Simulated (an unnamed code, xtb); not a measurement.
**C4H6FO2+: which of two isomers lies lower**

Structure a: `C[C+]1OC[C@H](F)O1`, a singlet. Structure b: `FC[C+]1OCCO1`, a singlet. Both are isolated ions in the gas phase, relaxed with PBE0-D3(BJ)/def2-SVP; the shapes shown needn't be the lowest conformers.

a (Å):

```xyz
13

C    -1.9624   -1.8524    1.4457
C    -0.8564   -2.5046    0.7512
C     1.0537   -2.7879   -0.3539
C     0.2971   -4.1108   -0.2966
F    -0.2433   -4.4313   -1.4621
O     0.1105   -1.8548    0.2310
O    -0.7960   -3.7798    0.6068
H    -1.7044   -0.8188    1.7024
H    -2.8336   -1.8574    0.7658
H    -2.2410   -2.4402    2.3323
H     1.2632   -2.4706   -1.3836
H     1.9647   -2.7623    0.2586
H     0.8307   -4.9675    0.1371
```

b (Å):

```xyz
13

C    -0.5058   -0.6997   -3.4976
C    -0.2958   -0.8509   -2.0296
C     0.7611   -0.9264   -0.0656
C    -0.7366   -1.1964    0.1267
F    -1.7965   -0.8712   -3.8007
O     0.8604   -0.7250   -1.5112
O    -1.2517   -1.1097   -1.2386
H     0.1408   -1.4425   -4.0034
H    -0.1431    0.3064   -3.7832
H     1.4152   -1.7703    0.1868
H     1.1267   -0.0091    0.4125
H    -0.9789   -2.2007    0.4962
H    -1.2681   -0.4394    0.7169
```

Energies in hartree; the thermal terms are from GFN2-xTB frequencies at re-optimised GFN2-xTB minima (ideal gas, soft modes damped towards free rotors, one conformer each, 298.15 K, 1 atm) and include the zero-point energy:

```
                              a           b
E, CCSD(T)/def2-SVP  −404.710123  −404.687914
    E, MP2/def2-SVP  −404.629930  −404.606666
  E, MP2/def2-TZVPP  −405.389303  −405.366529
  zero-point energy     0.096905     0.097613
       H(298 K) − E     0.104500     0.105050
       G(298 K) − E     0.065888     0.066699
```

Task: Correct the CCSD(T) difference for the basis set by the MP2 change, then work out ΔE, ΔE₀, ΔH and ΔG for a → b in kJ/mol (1 Eh = 2625.50 kJ/mol) and the equilibrium ratio [b]/[a].

Result: 1. Differences b − a: CCSD(T) +0.022209, MP2 in the small set +0.023264, MP2 in the large set +0.022774 Eh.
2. ΔE = +0.022209 + (+0.022774 − (+0.023264)) = +0.021719 Eh = +57.02 kJ/mol.
3. ΔE₀ = ΔE + ΔZPE = +0.021719 + (+0.000708) Eh = +58.88 kJ/mol.
4. ΔH = ΔE + (+0.000550) Eh = +58.47 kJ/mol.
5. ΔG = ΔE + (+0.000811) Eh = +59.15 kJ/mol, so ΔS = (ΔH − ΔG)/T = −2.3 J/(mol K).
6. kT = 0.9442 mEh, so K = [b]/[a] = exp(−ΔG/kT) = exp(−23.86) ≈ 4.3 × 10^−11.

Structure a is favoured at this temperature. An error of 4 kJ/mol in ΔG would change K by a factor of 5. Mirror images and further conformers aren't counted.

As drawn, both hold the same kinds of bond in the same numbers. Structure a has 1 methyl group, b 0.

Other levels gave ΔE = +41.5 (GFN2-xTB); +46.2 (HF/STO-3G, GFN2-xTB geometries); +66.0 (r2SCAN-D4/def2-SVP, GFN2-xTB geometries); +62.6 (PBE0-D3(BJ)/def2-SVP); +54.3 (HF/def2-SVP); +61.1 (MP2/def2-SVP); +58.3 (CCSD(T)/def2-SVP) kJ/mol. The correlated steps freeze 7 core orbitals. Programs: unnamed code, xtb 6.7.1.

Wall times with 13 atoms in the input: unnamed code (10 runs), 0.41 to 60 s each. They ran on 2 threads of Intel Xeon. The times give a sense of scale. The hosts were shared with other jobs. The unnamed code was a development build.
